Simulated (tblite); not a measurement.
All values are computed: GFN2-xTB (tblite) harmonic vibrations without scaling, gas phase. The method is semi-empirical: single wavenumbers can be off by several per cent or more. Modes of hydrogen on silicon can be 10 to 20 % off. One conformer each. Open shells enter through the occupations alone, without spin polarisation, and single modes of such species can be off by tens of per cent. Thermal functions are those of the rigid rotor and harmonic oscillator, without mixing of conformers.

Question: Order these by their heat capacity Cp at 500 K, highest first (cal/(mol K)).
A. `S([N-]S(=O)(=O)CC)(Cl)(=O)=O`
B. `C#C/C(CC)=C(/C)S[SiH3]`
C. `CN(C)c1occ([SiH3])p1`
D. `[C@@]1(C=C)([SiH2][C@@H]1C)C(C)=S`
E. `FC(F)(C1CP(C1)C(F)(F)F)F`
F. `O[C]1CC1` [radical]

Answer: B (67.0), D (65.5), E (62.8), C (61.1), A (54.7), F (25.6).

| SMILES | atoms | mass (u) | symmetry number | modes under 300 cm⁻¹ | ZPE (kcal/mol) | S translation (cal/(mol K)) | S rotation | S vibration | S spin | S | Cp |
| --- | --- | --- | --- | --- | --- | --- | --- | --- | --- | --- | --- |
| C#C/C(CC)=C(/C)S[SiH3] | 21 | 156.04 | 1 | 10 | 100.0 | 43.6 | 31.8 | 70.5 | 0.0 | 145.9 | 67.0 |
| C=C[C@@]1(C(C)=S)[SiH2][C@@H]1C | 21 | 156.04 | 1 | 9 | 102.3 | 43.6 | 31.5 | 59.7 | 0.0 | 134.8 | 65.5 |
| FC(F)(F)C1CP(C(F)(F)F)C1 | 17 | 210.00 | 1 | 9 | 62.3 | 44.5 | 32.7 | 62.2 | 0.0 | 139.5 | 62.8 |
| CN(C)c1occ([SiH3])p1 | 19 | 159.03 | 1 | 9 | 86.2 | 43.7 | 31.6 | 58.5 | 0.0 | 133.8 | 61.1 |
| CCS(=O)(=O)[N-]S(=O)(=O)Cl | 15 | 205.93 | 1 | 9 | 56.2 | 44.5 | 32.1 | 54.9 | 0.0 | 131.5 | 54.7 |
| O[C]1CC1 | 9 | 57.03 | 1 | 0 | 44.4 | 40.6 | 25.1 | 11.6 | 1.4 | 78.7 | 25.6 |

Entropies and Cp are for 500 K and 1 bar.

Run times: 5 of the runs behind this (GFN2-xTB harmonic vibrations; inputs of 9 to 21 atoms) took 0.1 to 1.8 s of wall time each (median 1.5 s), on one thread of Arm Neoverse N1 or Arm Neoverse V1. The hosts were shared with other jobs, which can slow a run.
